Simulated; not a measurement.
Reactions of BH7SSi2, SMILES `[SiH3]BS[SiH3]`.

Gas-phase electronic energies from the program, PBE0-D4/def2-TZVP geometries. CBS: MP2 limit from def2 TZ/QZ plus the TZ coupled-cluster correction, frozen cores. This one scheme is used for every species. Functionals use def2-TZVPP. For Ga outer-core shells are correlated without core-valence functions, which leaves a few kJ/mol of doubt a bond. Scalar relativity is left out up to krypton. Each species was taken in one conformer, which may not be the lowest.

```tsv
reaction	PBE-D4 (kcal/mol)	MP2/CBS(def2) (kcal/mol)	B2PLYP (kcal/mol)	ωB97X-V (kcal/mol)	CCSD(T)/CBS(def2) (kcal/mol)
`[SiH3]BS[SiH3]` + `C[O][Ga]([NH2])[Cl]` → `CBS[SiH3]` + `[NH2][Ga]([Cl])[O][SiH3]`	-46.8	-56.3	-53.2	-51.6	-53.1
`[SiH3]BS[SiH3]` + `FC[SiH2]F` → `BS[SiH3]` + `F[SiH2]C(F)[SiH3]`	2.2	-0.5	0.3	0.0	0.4
`[SiH3]BS[SiH3]` + `CN[SiH2]O` → `CN([SiH3])[SiH2]O` + `BS[SiH3]`	-10.8	-17.0	-14.9	-14.7	-15.1
`[SiH3]BS[SiH3]` + CH₃NH₂ → `CNB[SiH3]` + `[SiH3]S`	-14.4	-13.9	-15.7	-15.4	-14.5
`[SiH3]BS[SiH3]` + dimethylamine → `CN(C)B[SiH3]` + `[SiH3]S`	-14.5	-14.9	-15.2	-15.2	-15.2
`[SiH3]BS[SiH3]` + `CC(=N)O` → `C/C(O)=N\[SiH3]` + `BS[SiH3]`	-10.3	-15.3	-14.4	-13.3	-13.1
`[SiH3]BS[SiH3]` + `F[SiH](F)O[SiH3]` → `[SiH3]BO[SiH3]` + `F[SiH](F)S[SiH3]`	6.9	9.9	9.2	7.6	9.6
`[SiH3]BS[SiH3]` + `F[SiH2][SiH2]Cl` → `F[SiH]([SiH3])[SiH2]Cl` + `BS[SiH3]`	-3.8	-2.5	-2.5	-3.3	-2.7
`[SiH3]BS[SiH3]` + `N=C=CN` → `N=C=CNB[SiH3]` + `[SiH3]S`	-14.1	-13.6	-15.3	-14.3	-14.1
`[SiH3]BS[SiH3]` + `CC1CO1` → `[SiH3]C1CO1` + `CBS[SiH3]`	-6.0	-9.0	-7.8	-7.3	-7.4
```

Largest T1 diagnostic: 0.016, for `N=C=CNB[SiH3]`.

Wall times of runs on species here (6 to 15 atoms): PBE-D4/def2-TZVPP single point (25 runs), 0.9 to 7 s each on 2 to 4 threads, plus one NVIDIA H100 GPU for one of the runs; PBE0-D4/def2-TZVP vibrational analysis (16 runs), 25 s to 3.5 min each on 2 to 4 threads, plus one NVIDIA H100 GPU for one of the runs. They ran on various AMD EPYC, Arm Neoverse and Intel Xeon processors (where recorded). Some hosts and some GPUs were shared with other jobs. The program was a development build.
